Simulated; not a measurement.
Molecule: C$_{2}$H$_{6}$FGe (charge 0, doublet). It need not be the lowest isomer of its formula. 
Structure (B3LYP-D3(BJ)/def2-TZVP minimum search):
```
Ge
F 1 1.7747
C 1 1.9795 2 103.83
H 3 1.0880 1 110.40 2 63.12
H 3 1.0897 4 109.52 1 -121.33
H 3 1.0919 4 109.37 5 -120.23
C 1 1.9795 2 103.83 3 -117.97
H 7 1.0880 1 110.40 2 -63.12
H 7 1.0897 8 109.52 1 121.33
H 7 1.0919 8 109.37 9 120.23
```
Charge 0, spin multiplicity 2.

Wanted: atomisation energy (electronic, to ground-state atoms), in kcal/mol. Valence correlation only, unless marked. UHF or UKS for open shells. Spin-orbit coupling is left out. Frozen are the shells of the preceding noble gas and the d and f shells that filled before the atom's block. No relativistic terms. The coupled-cluster limit lacks core correlation, which all-electron functionals hold. CBS(X,Y): correlation extrapolated as X^-3; Hartree-Fock from the larger set. [CCSD(T)-MP2]/basis is that difference in the basis named.

| level | program | atomisation energy (kcal/mol) | minus last row |
|---|---|---|---|
| HF/cc-pVQZ | unnamed code | 640.4 | -213.9 |
| B97M-V/def2-TZVPD | unnamed code | 855.3 | 1.0 |
| SCS-MP2/cc-pVDZ | unnamed code | 788.6 | -65.7 |
| CCSD(T)/STO-3G | unnamed code | 892.0 | 37.7 |
| RI-MP2/CBS(cc-pVTZ,cc-pVQZ)+[CCSD(T)-MP2]/cc-pVDZ | unnamed code | 855.4 | 1.1 |
| RI-MP2/CBS(cc-pVTZ,cc-pVQZ)+[CCSD(T)-MP2]/cc-pVTZ | unnamed code | 854.7 | 0.4 |
| CCSD(T)/CBS(cc-pVTZ,cc-pVQZ) | unnamed code | 854.3 | 0.0 |
